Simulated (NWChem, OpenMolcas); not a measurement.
**CH2BCl2F (SMILES FB(Cl)CCl): the dipole moment, rung by rung**

The species is CH2BCl2F (7 atoms), meant as a singlet with charge 0. As SMILES, `FB(Cl)CCl`. Geometry: relaxed at PBE0-D4/def2-TZVP. This is one conformer, not always the lowest.

| atom | x (Å) | y (Å) | z (Å) |
| --- | --- | --- | --- |
| F | 1.4494 | -0.7682 | 1.0187 |
| B | 0.3549 | -0.7469 | 0.2901 |
| Cl | -0.2485 | -2.2637 | -0.3335 |
| C | -0.3567 | 0.6161 | -0.0212 |
| Cl | 0.4847 | 1.2038 | -1.4934 |
| H | -0.2096 | 1.3643 | 0.7569 |
| H | -1.4130 | 0.5266 | -0.2633 |

Quantity: the dipole moment, in D. The values are calculated.

| level | kind | program | value (D) | CPU time |
| --- | --- | --- | --- | --- |
| SVWN5/6-31G* (spherical functions) | LDA | OpenMolcas | 1.82 | – |
| BLYP/6-31G* (spherical functions) | GGA | OpenMolcas | 1.78 | – |
| M06-L/6-31G* (spherical functions) | meta-GGA | OpenMolcas | 1.91 | – |
| TPSS/6-31G* (spherical functions) | meta-GGA | OpenMolcas | 1.85 | – |
| r2SCAN/6-31G* (spherical functions) | meta-GGA | OpenMolcas | 1.91 | – |
| B3LYP/6-31G* (spherical functions) | global hybrid | NWChem | 1.88 | 33 s |
| BHLYP/6-31G* (spherical functions) | global hybrid | OpenMolcas | 2.00 | – |
| B3LYP/6-31G* (Cartesian functions) | global hybrid | NWChem | 1.88 | 36 s |

The values span 1.78 to 2.00 D. Magnitudes only. CPU times are rough (shared hosts, several kinds of processor).

Hardware for the timed runs behind this: one thread of Arm Neoverse V1 or Intel Xeon Platinum 8488C (Sapphire Rapids). The machines were shared with other jobs.
